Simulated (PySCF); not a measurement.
## Structure from NMR data

Molecular formula: C5H7N3Si. Simulated spectra:

$^{1}$H NMR (600 MHz, computed): δ 5.09 (s, 3H), 3.20 (s, 1H), 2.66 (s, 3H).

$^{13}$C{$^{1}$H} NMR (computed): δ 156.6 (C), 146.2 (C), 94.9 (CH), 78.4 (C), 14.1 (CH3).

Level of theory: GFN2-xTB structure, σ from GIAO-PBE0/pcSseg-1, in PySCF 2.14.0 with density-fitted response routines (relativity neglected, a single conformation, one averaged value for each set of equivalent atoms, gas phase).

Chemical shifts δ = σref − σ; $^{1}$H (σref 31.72) and $^{13}$C (σref 186.93) vs TMS, all at this level.

Q: Which candidate is it?
A. C#CCn1ncc([SiH3])n1
B. C#Cc1nnc([SiH3])n1C
C. C#Cc1nnc(C)n1[SiH3]

A: C. 

1. The formula gives 5 degrees of unsaturation (1 ring in the answer).
2. 5 carbon signals for 5 carbons: no two carbons are equivalent.
3. Carbon types of the structure: 3 × C, 1 × CH, 1 × CH3, leaving 3 H on heteroatoms.
4. δC 156.6, 146.2: substituted aromatic carbon next to a ring nitrogen.
5. δC 94.9: terminal alkyne carbon; the triple bond shields along its axis, which puts it between sp3 and sp2 carbons.
6. δC 78.4: alkyne carbon; sp carbons lie upfield of alkene carbons because the cylindrical π system leaves one tensor component strongly shielded.
7. δC 14.1: methyl carbon on an aromatic ring; a saturated carbon with 1 carbon neighbour and no heteroatom attached.
8. δH 3.20: hydrogen on a terminal alkyne carbon; it lies on the axis of the triple bond, in its shielding cone.

The others: C#CCn1ncc([SiH3])n1 would give 4 signals for carbon-bound and other non-exchanging H, not 3; C#Cc1nnc([SiH3])n1C has carbons computed at 151.5, 146.1, 96.7, 76.2, 31.2.

Shifts are as computed. Against solution values, carbons near 30 ppm lie about +3 ppm off and those near 130 ppm about +5 ppm. Of 1211 compounds with measured shifts, 218 miss one by over three times the rms of a fit or turn the order of signals round; such compounds aren't used in these exercises. No couplings were computed; multiplicities are counted from neighbouring protons, with m where these are inequivalent, close in shift, in a saturated or five-membered ring or joined by F or P, and br s for small geminal =CH2 splittings.

Run times: 3 timed runs behind this (PBE0/pcSseg-1 NMR shielding; inputs of 16 atoms) took 37 s to 2.3 min of wall time each, on one thread of Arm Neoverse V1 (where recorded). Some hosts were shared with other jobs.
